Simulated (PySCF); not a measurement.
Intended: FLi, charge -1, doublet, geometry from GFN2-xTB (such geometries of metal compounds can be far from the true shape) (a state made from the parent by changing its charge; the spin is typed, not shown lowest), PySCF with HF/def2-SVP, IEF-PCM(water).

The PySCF input:
```python
from pyscf import gto, scf, solvent

mol = gto.Mole()
mol.atom = '''
    Li   -0.00000000   -0.00000000   -1.39755737
    F     0.00000000    0.00000000    0.46585246
'''
mol.basis = 'def2-svp'
mol.charge = -1
mol.spin = 1
mol.verbose = 4
mol.build()

mf = scf.UHF(mol)
mf = mf.PCM()
mf.with_solvent.method = 'IEF-PCM'
mf.with_solvent.eps = 1.78
mf.kernel()
```

It wrote (shortened):

```
PySCF version 2.14.0

[INPUT] verbose = 4
[INPUT] num. atoms = 2
[INPUT] num. electrons = 13
[INPUT] charge = -1
[INPUT] spin (= nelec alpha-beta = 2S) = 1
[INPUT] symmetry False subgroup None
[INPUT] Mole.unit = angstrom
[INPUT] Symbol           X                Y                Z      unit          X                Y                Z       unit  Magmom
[INPUT]  1 Li     0.000000000000   0.000000000000  -1.397557370000 AA    0.000000000000   0.000000000000  -2.641000672667 Bohr   0.0
[INPUT]  2 F      0.000000000000   0.000000000000   0.465852460000 AA    0.000000000000   0.000000000000   0.880333563855 Bohr   0.0

nuclear repulsion = 7.66754820373573
number of shells = 11
number of NR pGTOs = 40
number of NR cGTOs = 23
basis = def2-svp
ecp = {}

******** <class 'pyscf.solvent._attach_solvent.PCMUHF'> ********
method = PCMUHF
initial guess = minao
damping factor = 0
level_shift factor = 0
DIIS = <class 'pyscf.scf.diis.CDIIS'>
diis_start_cycle = 1
diis_space = 8
diis_damp = 0
SCF conv_tol = 1e-09
SCF conv_tol_grad = None
SCF max_cycles = 50
direct_scf = True
direct_scf_tol = 1e-13
number electrons alpha = 7  beta = 6
******** <class 'pyscf.solvent.pcm.PCM'> (In testing) ********

WARN: PCM is an experimental feature. It is still in testing.
Features and APIs may be changed in the future.

lebedev_order = 29 (302 grids per sphere)
eps = 1.78
frozen = False
Set gradient conv threshold to 3.16228e-05
PCM E_diel = -0.000494616179554291
Solvent Energy = -0.000494616179554291
init E= -106.388722760836

PCM E_diel = -0.0444154943366159
Solvent Energy = -0.0444154943366159
cycle= 1 E= -106.780549464059  delta_E= -0.392  |g|= 0.471  |ddm|= 0.751
PCM E_diel = -0.0385930903032534
Solvent Energy = -0.0385930903032534
cycle= 2 E= -106.83358293712  delta_E= -0.053  |g|= 0.326  |ddm|= 0.56
PCM E_diel = -0.0394172209071801
Solvent Energy = -0.0394172209071801
cycle= 3 E= -106.867413345432  delta_E= -0.0338  |g|= 0.0176  |ddm|= 0.205
PCM E_diel = -0.0390918818157132
Solvent Energy = -0.0390918818157132
cycle= 4 E= -106.868659791806  delta_E= -0.00125  |g|= 0.00578  |ddm|= 0.0934
PCM E_diel = -0.0391993917047004
Solvent Energy = -0.0391993917047004
cycle= 5 E= -106.868827096823  delta_E= -0.000167  |g|= 0.00167  |ddm|= 0.0433
PCM E_diel = -0.0393346663199697
Solvent Energy = -0.0393346663199697
cycle= 6 E= -106.868843404738  delta_E= -1.63e-05  |g|= 0.00057  |ddm|= 0.0224
PCM E_diel = -0.0394148738157369
Solvent Energy = -0.0394148738157369
cycle= 7 E= -106.868846126071  delta_E= -2.72e-06  |g|= 0.000144  |ddm|= 0.0128
PCM E_diel = -0.0394375260781184
Solvent Energy = -0.0394375260781184
cycle= 8 E= -106.86884628991  delta_E= -1.64e-07  |g|= 3.07e-05  |ddm|= 0.00372
PCM E_diel = -0.0394387755963785
Solvent Energy = -0.0394387755963785
cycle= 9 E= -106.868846292152  delta_E= -2.24e-09  |g|= 7.39e-06  |ddm|= 0.000235
PCM E_diel = -0.0394387846708424
Solvent Energy = -0.0394387846708424
cycle= 10 E= -106.868846292225  delta_E= -7.31e-11  |g|= 1.88e-06  |ddm|= 1.94e-05
PCM E_diel = -0.0394388011920909
Solvent Energy = -0.0394388011920909
Extra cycle  E= -106.868846292228  delta_E= -3.13e-12  |g|= 9.55e-07  |ddm|= 3.16e-06
converged SCF energy = -106.868846292228  <S^2> = 0.75030567  2S+1 = 2.0003056
```

Task: Why isn't this the intended calculation, and what should change?

Result: The optical dielectric constant of water was typed for the static one. The run ends without an error, but with the wrong result: -106.86885 Eh against -106.92121 Eh for the correct input (32.86 kcal/mol). Mend: 78.3553.
```diff
 mf.with_solvent.method = 'IEF-PCM'
-mf.with_solvent.eps = 1.78
+mf.with_solvent.eps = 78.3553
 mf.kernel()
```
